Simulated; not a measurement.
All-electron atom: Db XIII in [Xe] 4f14 5d10 5f7 6s1.75 6p6 7p0.25 (fractional occupations, a model configuration). Calculated with a radial shooting solver on a logarithmic mesh with Libxc functionals: scalar-relativistic Kohn-Sham, PBE, spin-unpolarised, spherical densities, finite nucleus; Fermi nuclear charge, rms radius 5.96 fm (estimated from 0.836 A^(1/3) + 0.57 fm).

Local quantities along the radius. ELF = 1/(1 + alpha^2) is the electron localisation function; alpha = (tau - tau_W)/tau_unif compares the Pauli kinetic energy density with that of the uniform gas; r v_xc is r times the local exchange-correlation potential (hartree bohr); 4 pi r^2 rho is in e/bohr; s = |grad rho|/(2 (3 pi^2)^(1/3) rho^(4/3)) is the reduced gradient. tau is taken from the large components.

r (bohr),ELF,alpha,r v_xc,4 pi r^2 rho,s
0.000647,1.000,0.01449,-0.1666,28.03,1.173
0.0008699,1.000,0.01726,-0.1870,39.42,1.017
0.001179,1.000,0.02139,-0.2138,54.81,0.8934
0.001598,0.999,0.02772,-0.2477,74.28,0.8035
0.002148,0.999,0.03769,-0.2873,96.67,0.7451
0.002911,0.997,0.05555,-0.3336,121.3,0.7130
0.003946,0.992,0.08982,-0.3828,143.6,0.7080
0.005305,0.975,0.1598,-0.4290,157.5,0.7276
0.00719,0.905,0.3245,-0.4690,158.7,0.7629
0.009744,0.671,0.7009,-0.4975,147.7,0.7697
0.0131,0.386,1.261,-0.5179,137.1,0.6479
0.01775,0.366,1.315,-0.5728,146.8,0.3935
0.02387,0.598,0.8202,-0.7099,182.3,0.2834
0.03235,0.750,0.5773,-0.8423,214.2,0.3573
0.04384,0.620,0.7821,-0.8925,199.9,0.4703
0.05895,0.356,1.345,-0.8927,171.1,0.3768
0.07989,0.527,0.9466,-1.074,193.8,0.1951
0.1083,0.696,0.6614,-1.245,208.0,0.3301
0.1456,0.400,1.224,-1.181,153.0,0.4165
0.1973,0.473,1.056,-1.326,148.4,0.1568
0.2674,0.709,0.6414,-1.531,152.1,0.3301
0.3595,0.393,1.243,-1.321,83.96,0.5268
0.4872,0.472,1.057,-1.350,60.22,0.2505
0.6603,0.596,0.8234,-1.434,49.29,0.4178
0.8877,0.427,1.157,-1.285,27.48,0.5263
1.203,0.577,0.8565,-1.167,13.47,0.7584
1.63,0.331,1.421,-0.7633,3.312,1.756
2.192,0.013,8.657,-0.5457,0.4309,3.333
2.971,0.009,10.53,-0.3659,0.05561,6.875
4.026,0.000,50.62,-0.1489,0.001876,32.00

On this mesh the ELF has minima near r = 0.015, 0.059, 0.17, 0.42, 0.89 bohr, which separate the shells, and maxima near 0.032 (0.75), 0.11 (0.70), 0.27 (0.71), 0.57 (0.63), 1.2 (0.58).

Time and hardware: the run behind this took 0.24 s on one thread (processor not recorded).
